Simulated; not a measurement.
Coupled-cluster diagnostics for [NbO4]3- (NbO₄³⁻).

Geometry of the singlet (PBE-D4/def2-SVPD):

```csv
atom,x (Å),y (Å),z (Å)
Nb1,-0.0006,0.0002,0.0000
O2,0.7142,0.0650,1.7556
O3,-0.1088,-1.8052,-0.5713
O4,1.1283,0.9681,-1.1775
O5,-1.7331,0.7718,-0.0069
```

In the def2 sets Nb takes a core potential; there is no spin–orbit coupling. Correlated methods freeze 4 core orbitals; core or outer-core shells of Nb are correlated, in sets that lack core-valence functions. A multiply charged anion in the gas phase is held together partly by the finite basis. Removing one electron lowers the energy by 5.93 eV at PBE0-D4/def2-TZVPD, so it isn't bound.

**Question.** Estimate the CCSD(T) correlation energy, the shares of MP2 and (T), T1 and the reference's ⟨S²⟩ for: charge -3, singlet, own geometry in def2-TZVPD; and the rough time on 4 threads of Intel Xeon on a shared host.

**Answer.** 
| state | basis | correlation (eV) | MP2 share (%) | (T) share (%) | T1 | ⟨S²⟩ (pure) | wall time | remarks |
| --- | --- | --- | --- | --- | --- | --- | --- | --- |
| charge -3, singlet, own geometry | def2-TZVPD | -40.410 | 99.8 | 5.8 | 0.028 | 0.00 (0.00) | 4.7 min | HOMO above zero |
Customary marks for T1 are 0.02 (closed shells), 0.045 (open shells) and about 0.05 (3d metals). T1 exceeds 0.02 in 1 of 1 rows and 0.045 in 0; the higher it lies, the less the single-reference result can be trusted.
